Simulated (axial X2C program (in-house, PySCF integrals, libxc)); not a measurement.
## Photoelectron levels of LvCl⁻ by EOM-IP-CCSD

Calculated with an axial X2C code built on PySCF integrals: two-component X2C with atomic mean-field Coulomb and Gaunt terms, Gaussian nuclei, basis Lv dyall-acv3z, Cl dyall-av3z with contracted cores.

R = 2.923 Å (near the PBE0 minimum at charge -1 of the determinant lowest at the starting distance; the state shown can have its own minimum elsewhere).

Hartree–Fock spinors of LvCl⁻ (one of each Kramers pair; a window near the gap, which can cut inner shells):

```json
{"ω": "1/2", "occupied": "yes", "ε (eV)": "-21.49", "character": "54% Cl s, 38% Lv s, 2% Lv p"}
{"ω": "1/2", "occupied": "yes", "ε (eV)": "-9.99", "character": "90% Lv p, 8% Cl p"}
{"ω": "1/2", "occupied": "yes", "ε (eV)": "-5.89", "character": "91% Cl p, 5% Lv p"}
{"ω": "3/2", "occupied": "yes", "ε (eV)": "-5.82", "character": "95% Cl p, 2% Lv p"}
{"ω": "1/2", "occupied": "yes", "ε (eV)": "-5.63", "character": "86% Cl p, 9% Lv p, 2% Lv d"}
{"ω": "3/2", "occupied": "yes", "ε (eV)": "-1.29", "character": "92% Lv p, 3% Cl p, 3% Lv d"}
{"ω": "1/2", "occupied": "no", "ε (eV)": "3.20", "character": "69% Lv p, 28% Lv s"}
{"ω": "1/2", "occupied": "no", "ε (eV)": "3.54", "character": "97% Lv p"}
{"ω": "3/2", "occupied": "no", "ε (eV)": "3.79", "character": "99% Lv p"}
{"ω": "1/2", "occupied": "no", "ε (eV)": "4.25", "character": "63% Lv s, 30% Lv p, 3% Cl p"}
{"ω": "1/2", "occupied": "no", "ε (eV)": "5.23", "character": "77% Lv p, 9% Cl p, 6% Lv d"}
{"ω": "1/2", "occupied": "no", "ε (eV)": "5.76", "character": "55% Lv d, 38% Cl p, 4% Cl s"}
```

Vertical detachment energies of LvCl⁻ to the states of LvCl:

```json
{"Ω of LvCl": "3/2", "vertical detachment energy (eV)": "1.650", "above lowest (cm⁻¹)": "0", "ionised spinor": "91% Lv pπ", "one-hole weight": "0.95"}
{"Ω of LvCl": "1/2", "vertical detachment energy (eV)": "4.928", "above lowest (cm⁻¹)": "26438", "ionised spinor": "69% Cl pπ, 24% Cl pσ", "one-hole weight": "0.90"}
{"Ω of LvCl": "3/2", "vertical detachment energy (eV)": "5.054", "above lowest (cm⁻¹)": "27457", "ionised spinor": "94% Cl pπ", "one-hole weight": "0.92"}
{"Ω of LvCl": "1/2", "vertical detachment energy (eV)": "5.239", "above lowest (cm⁻¹)": "28942", "ionised spinor": "60% Cl pσ, 28% Cl pπ", "one-hole weight": "0.89"}
```

**Question.** How far does the lowest EOM-IP-CCSD energy lie from the Koopmans value −ε of the highest filled spinor?

**Answer.** 1.650 eV against 1.29 eV, a shift of 0.36 eV: relaxation of the final state lowers the energy and the loss of correlation raises it.

This point took 14 s on 1 thread of Intel(R) Xeon(R) Processor @ 2.30GHz, with other jobs on the host.

Reference electrons by ω block (each with its −ω partner): 1/2: 37, 3/2: 20, 5/2: 8, 7/2: 2. 14 electrons of LvCl⁻ correlated (inner shells frozen), 94 natural virtual spinors (a truncated set); levels can be off by some tenths of an eV. Roots sought by Ω: (1/2: 4, 3/2: 3, 5/2: 1); rows need 60 % one-particle weight and stop where some Ω has no more roots. Missing are any skipped roots, higher Ω and states of a further excitation; these come out far too high here and may in truth be low or lowest. T1 of the reference 0.010 (Lee–Taylor). Number of frozen shells: Lv 6 s, 5 p, 4 d, 2 f; Cl 2 s, 1 p.
